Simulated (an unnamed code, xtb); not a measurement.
CH5BrSi2: where a starting geometry ends

The starting geometry of this gas-phase singlet was built from a drawn formula by distance geometry and a force field; its bonds are those of `[CH][SiH2][SiH2]Br`.

```xyz
9

C    -3.3749    2.4050   -0.1608
Br   -1.0333   -1.0788    0.6193
Si   -1.8200    2.5704    0.8743
Si   -1.3431    0.5977    1.9784
H    -4.2522    2.2813   -0.7127
H    -1.9581    3.6476    1.8450
H    -0.6847    2.8568   -0.0216
H    -0.1141    0.7404    2.8137
H    -2.3810    0.3016    2.9191
```

Predict what becomes of its bonds when it is optimised with r2SCAN-D4/def2-SVP.

It rearranges to `[SiH2]=C[SiH2]Br`. Contacts that open: Si3–Si4 (2.31 → 3.13 Å). Contacts that close: C1–Si4 (3.46 → 1.84 Å).

The energy falls by 4.29 eV over 23 steps:

```
step  E − E(last) (eV)
   1             4.290
   3             3.741
   6             3.342
   8             2.473
  11             1.168
  13             0.633
  16             0.174
  18             0.022
  21             0.000
  23             0.000
```

Final geometry (Å):

```xyz
9

C    -2.5462    1.8623    0.9234
Br   -1.7058   -1.2684   -0.0424
Si   -1.6604    3.3303    0.8242
Si   -1.8402    0.2956    1.5707
H    -3.5878    1.8592    0.5746
H    -2.2336    4.6037    0.3165
H    -0.2461    3.4217    1.2662
H    -0.4583    0.5274    2.0803
H    -2.6829   -0.3097    2.6412
```

From the same start GFN2-xTB reaches the same bonding as this run.

No frequencies were run, so the end isn't proven a minimum. Run with the unnamed code, 3.5 min on 2 threads of AMD EPYC (Zen 3), on a shared host.
